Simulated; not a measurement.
A set of 12 reactions (substitution), with CCSD(T)/CBS values in kJ/mol:

| reaction | ΔE |
| --- | --- |
| `CO[Si](O)(F)F` + `[OH][Mo]([F])(=[S])([Cl])[Cl]` → `C[O][Mo]([F])(=[S])([Cl])[Cl]` + `O[Si](O)(F)F` | -34.7 |
| `C/N=C\[Se]C` + `CNCO` → `CNCOC` + `C/N=C/[SeH]` | 48.7 |
| `C[SiH2]CF` + `[SiH3]SS` → `CSS[SiH3]` + `FC[SiH3]` | 39.2 |
| `CC(=O)CC(C)=O` + `O[Si]1(Cl)CO1` → `CO[Si]1(Cl)CO1` + `CC(=O)CC=O` | 91.6 |
| `CC(C)C(C)(C)C` + `CC(C)(C)O[Si]O` → `CC(C)(C)O[Si]OC(C)(C)C` + `CCC` | 25.6 |
| `C/C(Br)=C\F` + `C[O][Sn]([OH])([O]C)[O]C` → `C[O][Sn]([O]C)([O]C)[O]C` + `F/C=C/Br` | 83.3 |
| `OC#CCO` + `PS` → `OCSP` + `C#CO` | 11.2 |
| `CC(C)[NH][Hf]([Cl])([Cl])[Cl]` + `[NH2][Ga]([Cl])[Cl]` → `CC(C)[NH][Ga]([Cl])[Cl]` + `[NH2][Hf]([Cl])([Cl])[Cl]` | 8.1 |
| `C[O][Al]([F])[Cl]` + `C#[C][Zr]([OH])([OH])[F]` → `C#[C][Zr]([OH])([F])[O]C` + `[OH][Al]([F])[Cl]` | -16.0 |
| `CCBO` + HBr → `OBCBr` + CH₄ | -6.4 |
| `N=[CH][AlH][CH2][SiH3]` + CH₃OH → `COC=N` + `[AlH2][CH2][SiH3]` | -16.4 |
| `CCSc1ccccc1` + `[SH][GeH3]` → `C[S][GeH3]` + `CSc1ccccc1` | 14.9 |

Program: an electronic-structure code. Geometries: PBE0-D4/def2-TZVP. ΔE: electronic, gas phase. CBS: MP2 limit from def2 TZ/QZ plus the TZ coupled-cluster correction, frozen cores. This one scheme is used for every species. Double bonds are as drawn, so ΔE can hold a change between cis and trans. DFT in def2-TZVPP. B3LYP here is the variant with VWN-RPA as its local correlation; programs differ in this. def2 core potentials past Kr. For Br, Ga, Ge, Hf, Mo, Se, Sn, Zr outer-core shells are correlated without core-valence functions, which leaves a few kJ/mol of doubt a bond. Scalar relativity is left out up to krypton. Each species was taken in one conformer, which may not be the lowest.

(1) Give the mean, mean absolute and largest difference (level minus CCSD(T)/CBS, kJ/mol) for: PBE0-D4, B3LYP-D4, ωB97X-V, PBE, r2SCAN, PBE0, B3LYP, MP2/def2-TZVPP, CCSD/def2-TZVPP, CCSD(T)/def2-TZVPP, HF/def2-QZVPP, MP2/def2-QZVPP, SCS-MP2/def2-QZVPP, HF/CBS(def2). (Best estimate.)

The largest T1 diagnostic in the set is 0.024, for `C[O][Mo]([F])(=[S])([Cl])[Cl]` (customary mark 0.02).

CCSD(T)/CBS is a level of theory with its own doubt, and the functionals carry their triple-zeta basis error, so these figures describe this set and don't rank the functionals.

Answers

(1) The calculation gave: 
```csv
level,mean,mean absolute,largest
PBE0-D4,-1.7,3.2,-11.5
B3LYP-D4,-4.8,6.0,-19.2
ωB97X-V,-2.4,5.1,-13.4
PBE,-3.4,4.7,-11.8
r2SCAN,-2.8,4.0,-16.9
PBE0,-1.6,4.1,-11.5
B3LYP,-4.7,7.5,-20.7
MP2/def2-TZVPP,0.9,4.0,-6.8
CCSD/def2-TZVPP,-0.1,3.4,7.2
CCSD(T)/def2-TZVPP,-0.5,2.1,-3.6
HF/def2-QZVPP,-5.1,11.5,-27.4
MP2/def2-QZVPP,1.2,3.8,7.8
SCS-MP2/def2-QZVPP,-0.7,1.3,2.8
HF/CBS(def2),-5.1,11.6,-27.4
```

Wall-clock times of runs on species here (2 to 29 atoms): PBE0-D4/def2-TZVPP single point (48 runs), 0.25 to 13 s each on 2 to 8 threads, plus one NVIDIA H100 GPU for 11 of the runs; wB97X-V/def2-TZVPP single point (48 runs), 0.75 to 21 s each on 2 to 8 threads, plus one NVIDIA H100 GPU for 11 of the runs; PBE0-D4/def2-TZVP relaxation (48 runs), 0.85 to 92 s each on 2 to 8 threads, plus one NVIDIA H100 GPU for 11 of the runs; PBE0-D4/def2-TZVP vibrational analysis (37 runs), 1.7 s to 4.8 min each on 2 to 8 threads, plus one NVIDIA H100 GPU for 4 of the runs. They ran on various AMD EPYC, Arm Neoverse and Intel Xeon processors (where recorded). Some hosts and some GPUs were shared with other jobs. The program was a development build.
